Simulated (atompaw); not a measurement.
**What one change does to a pseudopotential (Fm (Z = 100), PAW (atompaw))**

- Element: fermium
- Generator: atompaw 4.2.0.5
- Type: PAW
- Functional: PBE
- Relativity: scalar-relativistic
- Frozen core: [Xe] 4f14 5d10 5f11
- Valence charge: 11
- Reference configuration: 6s2 6p6 6d1 7s2 7p0
- Partial waves: 6s (bound): rc 1.45 bohr; 7s (bound): rc 3.00 bohr; 6p (bound): rc 2.80 bohr; 7p (bound, empty): rc 3.00 bohr; 6d (bound): rc 3.00 bohr; 6d channel at 0.55 Ry: rc 3.00 bohr
- Local potential: bessel scheme, radius 2.40 bohr
- Core correction: smooth core density matched at 2.90 bohr
- Augmentation charge: sinc compensation charge, radius 2.35 bohr; PAW radius 3.00 bohr; waves and projectors: custom rrkj gramschmidtortho

Change: all radii scaled by about 0.83 (s 1.20, p 2.32, d 2.48 bohr); local potential bessel scheme, radius 1.98 bohr; augmentation sinc compensation charge, radius 1.94 bohr; PAW radius 2.48 bohr; waves and projectors: custom rrkj gramschmidtortho; core correction smooth core density matched at 2.40 bohr.

Cutoffs: the cutoffs (Ry, on a coarse ladder) from which the occupation-weighted sum of valence levels, in a spherical-Bessel basis at the reference potential, stays within 10 and 1 mRy of its value at 400 Ry; they do not see the model core or the augmentation charge, which bear on the density cutoff.

Problem. What does the change do?

Solution. The potential gets harder (18 Ry and 35 Ry → 40 Ry and 90 Ry); a bound ghost appears in s, which as a rule spoils a file. A smaller radius makes the pseudo-wave follow the all-electron one further in, where it bends more sharply, so more plane waves are needed.

| quantity | base | changed |
| --- | --- | --- |
| cutoff, loose | 18 Ry | 40 Ry |
| cutoff, tight | 35 Ry | 90 Ry |
| loose cutoff by channel (10 mRy a level) | s 15 Ry, p 10 Ry, d 8 Ry | s 30 Ry, p 12 Ry, d 12 Ry |
| bound ghosts | none | s |
| lowest overlap eigenvalue by channel | s 0.36, p 0.69, d 0.92 | s 0.56, p 0.12, d 0.57 |

 A true bound ghost makes a file unfit for plane-wave use even where its test errors are small: the radial tests pick states by their node count and pass the ghost by. The cutoffs see the waves, projectors and local potential, not the compensation charge or the core.

Timing: two timed runs behind this took 44 s of wall time each, on one thread (processor not recorded).
